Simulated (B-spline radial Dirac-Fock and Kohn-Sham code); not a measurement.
## Relativistic shifts of the levels of Sg³⁴⁺

System: the Sg³⁴⁺ ion, 1s2 2s2 2p6 3s2 3p6 3d10 4s2 4p6 4d10 4f14 5s2 5p6 5d4 (predicted ground configuration).

Both columns are ΔSCF binding energies of the configuration average from an atomic code on a B-spline grid: non-relativistic Hartree-Fock with a point nucleus, and Dirac-Fock with a finite nucleus and the Coulomb interaction alone, averaged over the two j levels with weights 2j+1.

```csv
shell,Hartree-Fock (eV),Dirac-Fock (eV),shift (eV),shift (%)
1s,136599.5,167064.7,+30465.15,+22.30
2s,25433.6,34104.7,+8671.09,+34.09
2p,24725.4,27766.8,+3041.47,+12.30
3s,7562.8,9856.4,+2293.65,+30.33
3p,7208.1,8102.8,+894.68,+12.41
3d,6552.8,6529.2,-23.59,-0.36
4s,2829.1,3507.4,+678.28,+23.97
4p,2655.5,2917.6,+262.03,+9.87
4d,2332.2,2328.2,-4.02,-0.17
4f,1882.4,1817.9,-64.48,-3.43
5s,1352.8,1574.7,+221.87,+16.40
5p,1268.1,1353.4,+85.24,+6.72
5d,1125.5,1125.8,+0.31,+0.03
```

Relativity binds 1s, 2s, 2p, 3s, 3p, 4s, 4p, 5s, 5p, 5d more strongly, among those listed most of all 2s in relative terms, and 3d, 4d, 4f more weakly, because the contracted s and p shells screen the nucleus better.

Values without a named source are computed, but for edge energies of neutral atoms, which are taken from tables.
